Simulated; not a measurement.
`CB[C@@H]1O[C@@H]1N`. Charge 0, multiplicity 1.

Cartesian coordinates in Å:
```
C 1.6490 -0.6574 -0.1655
B 0.2203 -0.2348 -0.7359
C -1.0632 -0.8405 0.0439
O -2.2119 0.0214 -0.2624
C -1.3221 0.4317 0.7059
N -0.2573 1.2333 0.0638
H 2.4484 0.0135 -0.4980
H 1.9129 -1.6546 -0.5323
H 1.6924 -0.7097 0.9304
H 0.1288 -0.0872 -1.9311
H -1.3346 -1.8003 0.4671
H -1.6973 0.7138 1.6849
H -0.6183 2.0106 -0.4803
H 0.4528 1.5602 0.7095
```

Question: Give the diagnostics of a CCSD(T)/def2-TZVPP run (frozen core, the Gaussian-basis code of the program). (Best estimate.)

Answer: The calculation gave: T1 = 0.0114, largest single amplitude 0.010, largest double 0.014, (T) share of the correlation energy 4.1 %, 9 CCSD cycles. The RHF solution is stable towards an unrestricted one. T1 lies under the customary mark of 0.02 for closed shells.
